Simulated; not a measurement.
Start from `C=C(F)C(F)(F)F` and change one atom or group to get `CC#CC(F)(F)F`.

PBE0-D4/def2-TZVP geometries, multiplicity 1.

| property | `C=C(F)C(F)(F)F` |
| --- | --- |
| size of the dipole moment (PBE/def2-TZVPP) / D | 1.89 |
| HOMO–LUMO gap (ωB97M-V/def2-TZVPP) / eV | 12.34 |
| HOMO energy (PBE/def2-TZVPP) / eV | -7.22 |
| HOMO energy (PBE0/def2-TZVPP) / eV | -8.55 |
| zero-point energy (PBE0-D4/def2-TZVP) / kJ/mol | 130.8 |
| size of the dipole moment (B3LYP/def2-TZVPP) / D | 2.11 |

What does the change do to each property? (An estimate is asked.)

Computed: 
```csv
property,`CC#CC(F)(F)F`,shift
size of the dipole moment (PBE/def2-TZVPP) / D,3.42,1.53
HOMO–LUMO gap (ωB97M-V/def2-TZVPP) / eV,13.21,0.87
HOMO energy (PBE/def2-TZVPP) / eV,-7.26,-0.04
HOMO energy (PBE0/def2-TZVPP) / eV,-8.57,-0.02
zero-point energy (PBE0-D4/def2-TZVP) / kJ/mol,162.6,31.8
size of the dipole moment (B3LYP/def2-TZVPP) / D,3.55,1.44
```

The zero-point energy changes by 31.8 kJ/mol with +3 modes. Dipoles are sizes alone; their direction can turn.

B3LYP here is the variant with VWN-RPA as its local correlation; programs differ in this.

Positive LUMOs are unbound, so they and the gaps depend on the basis.

Wall times of runs on species here (9 to 10 atoms): PBE0-D4/def2-TZVPP single point (2 runs), 2.5 to 2.7 s each; PBE0-D4/def2-TZVP vibrational analysis (2 runs), 1.9 to 2.6 min each. They ran on 4 threads of Arm Neoverse V2 (where recorded). Some hosts were shared, so the times are rough. The program was a development build.
